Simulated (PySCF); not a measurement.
Cl3GaH2S, neutral, multiplicity 1. Atoms are numbered in the order given.

```xyz
7

Ga     0.2366     0.1643    -0.0135
Cl     1.4741    -0.9226    -1.3827
Cl     0.6320    -0.1017     2.0837
Cl    -0.5833     2.0492    -0.6175
S     -1.8396    -1.2270    -0.1554
H     -1.3475    -2.2416     0.5854
H     -2.4408    -0.6427     0.9016
```

Geometry optimised at ωB97X-D3(BJ)/def2-SVP. A frequency run showed that this geometry is not a minimum. The structure was generated by enumeration; whether it is a known compound was not checked.

The numbers are results of r2SCAN/def2-TZVP (PySCF), not measurements.

Atomic charges (e):

```json
[
 {"atom": "Ga1", "Löwdin": "-1.06", "IAO": "0.66", "meta-Löwdin": "0.59"},
 {"atom": "Cl2", "Löwdin": "0.18", "IAO": "-0.33", "meta-Löwdin": "-0.30"},
 {"atom": "Cl3", "Löwdin": "0.16", "IAO": "-0.34", "meta-Löwdin": "-0.32"},
 {"atom": "Cl4", "Löwdin": "0.18", "IAO": "-0.33", "meta-Löwdin": "-0.30"},
 {"atom": "S5", "Löwdin": "0.38", "IAO": "0.04", "meta-Löwdin": "0.04"},
 {"atom": "H6", "Löwdin": "0.08", "IAO": "0.14", "meta-Löwdin": "0.15"},
 {"atom": "H7", "Löwdin": "0.08", "IAO": "0.14", "meta-Löwdin": "0.15"}
]
```
